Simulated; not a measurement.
All-electron atom: the lead ion Pb3+ in [Xe] 4f14 5d10 6s0.5 5f0.5 (fractional occupations, a model configuration).

Method: Dirac Kohn-Sham, LDA (Slater exchange, Perdew-Wang correlation), spin-unpolarised, spherical densities, finite nucleus; open shells fill j = l - 1/2 first; Fermi nuclear charge, rms radius 5.5012 fm; computed with a radial shooting solver on a logarithmic mesh with Libxc functionals.

Energy parts (Ry):
total: -41817.8037
kinetic: 48610.8507
electron-nucleus: -105634.2036
Hartree: 15961.2322
exchange-correlation: -755.6830

Orbitals (lengths in bohr, moments of r in powers of bohr; <r^-3> diverges for s and p1/2; r(90%) holds 90 % of the orbital's charge):
orbital,occ.,eigenvalue (Ry),<r^-3>,<r^4>,<r>,r(90%)
1s1/2,2,-6459.072,-,3.548e-07,0.01607,0.0294
2s1/2,2,-1156.373,-,0.00005083,0.06696,0.105
2p1/2,2,-1111.465,-,0.00002991,0.05489,0.0918
2p3/2,4,-950.7248,23370,0.00004824,0.06381,0.104
3s1/2,2,-279.2735,-,0.001836,0.1741,0.256
3p1/2,2,-258.8301,-,0.001588,0.1645,0.248
3p3/2,4,-222.9752,5516,0.002257,0.1808,0.271
3d3/2,4,-189.0347,969.0,0.001478,0.1570,0.244
3d5/2,6,-181.3971,790.9,0.001641,0.1619,0.251
4s1/2,2,-64.93261,-,0.04026,0.3844,0.552
4p1/2,2,-56.06329,-,0.04239,0.3854,0.560
4p3/2,4,-47.26729,1358,0.05943,0.4202,0.609
4d3/2,4,-32.73493,216.5,0.06852,0.4247,0.633
4d5/2,6,-31.09263,172.5,0.07575,0.4359,0.649
5s1/2,2,-12.85134,-,0.9582,0.8532,1.22
4f5/2,6,-12.25723,37.92,0.1158,0.4507,0.716
4f7/2,8,-11.88697,35.92,0.1224,0.4571,0.726
5p1/2,2,-9.80657,-,1.294,0.9106,1.31
5p3/2,4,-8.14288,252.9,1.908,1.002,1.45
5d3/2,4,-3.91596,26.91,5.314,1.249,1.87
5d5/2,6,-3.71708,20.90,6.077,1.290,1.94
6s1/2,0.5,-2.89725,-,33.22,2.073,2.96
5f5/2,0.5,-0.86253,0.2901,428.8,3.698,5.72
5f7/2,0,-0.86012,0.2755,436.5,3.720,5.75

The highest occupied level is 5f5/2 at -11.735 eV. The density falls to 0.001 e/bohr^3 at r = 3.68 bohr. The electron density at the nucleus is 2.724e+06 e/bohr^3.

Time and hardware: the calculation behind this took 0.17 s (wall time) on one thread (processor not recorded).
